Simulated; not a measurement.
All-electron atom: Cm+ in [Rn] 5f7 7s2. Method: Dirac Kohn-Sham, PBE, spin-unpolarised, spherical densities, point nucleus; open shells are shared between the two j in proportion to 2j + 1; speed of light set to 116.481 atomic units (0.85 times the physical value, a model run); computed with a radial shooting solver on a logarithmic mesh with Libxc functionals.

Unscreened Slater integrals over Kohn-Sham orbitals (cm^-1). Large and small components are both included.

| integral | value |
|---|---|
| F0(5f7/2,5f7/2) | 152340 |
| F2(5f7/2,5f7/2) | 73903 |
| F4(5f7/2,5f7/2) | 47673 |
| F6(5f7/2,5f7/2) | 34795 |
| F0(5f7/2,7s1/2) | 76917 |
| G3(5f7/2,7s1/2) | 6860.5 |
| F0(5f7/2,5f5/2) | 155810 |
| F2(5f7/2,5f5/2) | 75755 |
| F4(5f7/2,5f5/2) | 48931 |
| G2(5f7/2,5f5/2) | 75601 |
| G4(5f7/2,5f5/2) | 48856 |
| G6(5f7/2,5f5/2) | 35687 |
| F0(5f7/2,6p3/2) | 125730 |
| F2(5f7/2,6p3/2) | 56397 |
| G2(5f7/2,6p3/2) | 39406 |
| G4(5f7/2,6p3/2) | 28560 |
| F0(7s1/2,7s1/2) | 62082 |
| F0(7s1/2,5f5/2) | 77347 |
| G3(7s1/2,5f5/2) | 6150.1 |
| F0(7s1/2,6p3/2) | 74400 |
| G1(7s1/2,6p3/2) | 14007 |
| F0(5f5/2,5f5/2) | 159480 |
| F2(5f5/2,5f5/2) | 77849 |
| F4(5f5/2,5f5/2) | 50380 |
| F0(5f5/2,6p3/2) | 127530 |
| F2(5f5/2,6p3/2) | 56071 |
| G2(5f5/2,6p3/2) | 37594 |
| G4(5f5/2,6p3/2) | 27497 |
| F0(6p3/2,6p3/2) | 113420 |
| F2(6p3/2,6p3/2) | 61773 |

Time and hardware: the run behind this took 0.27 s on one thread (processor not recorded).
